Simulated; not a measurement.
Isoelectronic series with 80 electrons, all held in the configuration [Hg], which need not be the ground one along the series. Calculated with a radial shooting solver on a logarithmic mesh with Libxc functionals: Dirac Kohn-Sham, PBE, spin-unpolarised, spherical densities, point nucleus. Total energies (hartree) and orbital eigenvalues (eV):

ion    E (hartree)      6s1/2      5d5/2      5d3/2      5p3/2
Hg     -19662.1543    -6.8292    -9.1603   -10.9950   -61.6080
Tl+    -20288.6656   -16.3111   -21.8848   -24.0920   -77.9646
Pb2+   -20927.8181   -27.4324   -36.7912   -39.4041   -96.6243
Bi3+   -21579.7320   -39.9728   -53.5589   -56.6107  -117.2283
Po4+   -22244.5444   -53.8099   -72.0025   -75.5276  -139.5721
At5+   -22922.4056   -68.8664   -92.0015   -96.0352  -163.5249
Rn6+   -23613.4777   -85.0904  -113.4716  -118.0508  -188.9977
Fr7+   -24317.9342  -102.4454  -136.3511  -141.5139  -215.9264
Ra8+   -25035.9597  -120.9053  -160.5930  -166.3791  -244.2634
Ac9+   -25767.7502  -140.4512  -186.1603  -192.6110  -273.9724
Th10+  -26513.5130  -161.0697  -213.0238  -220.1819  -305.0249
Pa11+  -27273.4678  -182.7514  -241.1592  -249.0691  -337.3983
U12+   -28047.8470  -205.4902  -270.5467  -279.2546  -371.0744
Np13+  -28836.8963  -229.2825  -301.1694  -310.7230  -406.0382
Pu14+  -29640.8759  -254.1271  -333.0132  -343.4621  -442.2776
Am15+  -30460.0612  -280.0248  -366.0656  -377.4612  -479.7824
Cm16+  -31294.7443  -306.9778  -400.3162  -412.7116  -518.5441
Bk17+  -32145.2350  -334.9902  -435.7556  -449.2059  -558.5558
Cf18+  -33011.8619  -364.0671  -472.3757  -486.9378  -599.8116
Es19+  -33894.9750  -394.2152  -510.1694  -525.9020  -642.3066
Fm20+  -34794.9464  -425.4425  -549.1300  -566.0942  -686.0366

Time and hardware: 21 timed runs behind this needed 0.25 to 5.3 s of wall time each (median 0.26 s), on one thread of Arm Neoverse N1. The hosts were shared, so the times are rough.
